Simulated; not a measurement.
Program: an electronic-structure code. Geometries: PBE0-D4/def2-TZVP. ΔE: electronic, gas phase. CBS: MP2 limit from def2 TZ/QZ plus the TZ coupled-cluster correction, frozen cores. This one scheme is used for every species. Functionals use def2-TZVPP. B3LYP here is the variant with VWN-RPA as its local correlation; programs differ in this. def2 core potentials past Kr. For Te outer-core shells are correlated without core-valence functions, which leaves a few kJ/mol of doubt a bond. Each species was taken in one conformer, which may not be the lowest.

Consider the ligand exchange at the Si–C bond: `O[Si](O)(O)CF` + H₂Te → `O[Si](O)(O)[TeH]` + `CF`.

```
    level  ΔE (kJ/mol)
   PBE-D4        -70.9
r2SCAN-D4        -68.3
  ωB97X-V        -63.8
    B3LYP        -62.6
```

**Question.** What does CCSD(T)/CBS give? (Estimate.)

**Answer.** The program gave: -71.4 kJ/mol. The listed levels differ from it by 0.5, 3.1, 7.6, 8.8 kJ/mol.

Largest T1 diagnostic among the species: 0.012.

The D4 term adds −4.3 kJ/mol with B3LYP and −2.2 kJ/mol with PBE0; it sums over pairs of atoms, weighted by their polarisabilities, and B3LYP, whose exchange is more repulsive, gets the larger term.

CCSD(T)/CBS has its own doubt, a few kJ/mol and more with outer-core shells, so smaller differences from it don't rank the levels.

Wall times of runs on species here (3 to 11 atoms): PBE-D4/def2-TZVPP single point (4 runs), 0.3 to 3.4 s each on 2 to 4 threads; PBE0-D4/def2-TZVP relaxation (4 runs), 1.4 to 55 s each on 2 to 4 threads, plus one NVIDIA H100 GPU for one of the runs. They ran on AMD EPYC 7R13 or Arm Neoverse V1 (where recorded). Some hosts and some GPUs were shared, and the program was a development build.
